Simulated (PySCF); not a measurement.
Compound: C₄H₅GeO₂S (charge -1).
Geometry (GFN2-xTB, Å), atoms numbered from 1 in this order:
```
atom  x, y, z in Å
O1    -0.856    1.450    0.752
C2     0.265    0.922    0.475
S3     1.862    1.582    0.834
C4     2.635    0.199    0.105
C5     1.726   -0.696   -0.375
C6     0.403   -0.285   -0.166
O7    -0.750   -0.942   -0.519
Ge8   -2.312   -0.181   -0.091
H9     3.705    0.154    0.090
H10    1.996   -1.619   -0.862
H11   -2.807    0.994   -0.899
H12   -2.763   -0.214    1.349
H13   -3.108   -1.362   -0.709
```

Jobs on this species (13 atoms, 94 electrons) with PySCF (density fitting). Hardware of each: one thread of an Arm Neoverse V1 (shared host). The host was shared with other jobs, so the times are rough. Peak memory is the resident size of the whole Python process, interpreter and libraries included.

| level and settings | work | basis functions | SCF cycles | wall time | peak memory |
| --- | --- | --- | --- | --- | --- |
| PBE0/pcSseg-1, energy threshold 1e-07 Eh | shieldings, ring-centre shieldings, charges and field gradients | 192 | ? | ? | ? |
| PBE0/def2-SVPD | 6 singlets by full TDDFT, 2 Tamm–Dancoff triplets, polarisability | 231 | ? | ? | ? |
| PBE0/pcSseg-1 | shieldings, ring-centre shieldings, charges and field gradients | 192 | 13 | 35 s | 0.91 GiB |
| PBE0/pcSseg-1, grid level 1, energy threshold 1e-06 Eh | shieldings, ring-centre shieldings, charges and field gradients | 192 | 9 | 26 s | 0.95 GiB |

Q: Fill in the missing figures.

A: 
- PBE0/pcSseg-1, energy threshold 1e-07 Eh; shieldings, ring-centre shieldings, charges and field gradients: 32 s, 0.95 GiB, 10 SCF cycles
- PBE0/def2-SVPD; 6 singlets by full TDDFT, 2 Tamm–Dancoff triplets, polarisability: 43 s, 1.0 GiB, 13 SCF cycles

Q: What do all jobs in the table cost together?

A: About 2.3 min; the longest takes about 32 % of that, and about 1.7 times as long as the shortest.
